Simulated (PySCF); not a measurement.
Polonium: a sound run and one with changed settings

Sound run: Po⁺ [Xe] 4f14 5d10 6s2 6p3, Po²⁺ [Xe] 4f14 5d10 6s2 6p2. All numbers are calculated (PySCF 2.14, a scalar-relativistic core potential, in def2-SVP with the def2 core potential (60 electrons) (4s4p2d, 26 functions)). In the sound run the correlated levels freeze 5s2 5p6 5d10 outside the core potential. The sound run starts from symmetry-adapted Hartree-Fock orbitals and uses a fine grid where one is needed.

Changed run: all electrons correlated in a basis built for the valence shell.

```
species  method  sound run (hartree)  changed run (hartree)  converged
    Po⁺     MP2           -236.48978             -236.52042        yes
   Po²⁺     MP2           -235.83881             -235.86729        yes
```

Ionisation energy of Po⁺:

```
 method  sound run (eV)  changed run (eV)
    UHF          17.470            17.470
    MP2          17.714            17.773
SCS-MP2          17.629            17.660
```

A valence basis has no tight correlating functions, so it recovers only part of the core correlation, and not evenly between atom and ion.

For comparison, NIST gives 19.3 ± 1.7 eV between the lowest levels.

Timing: 12 of the runs behind this (PySCF) needed 0.01 to 1.3 s of wall time each (median 0.15 s), on one thread of Arm Neoverse N1. The hosts were shared with other jobs. Work shared with other runs, such as the integrals, isn't counted.
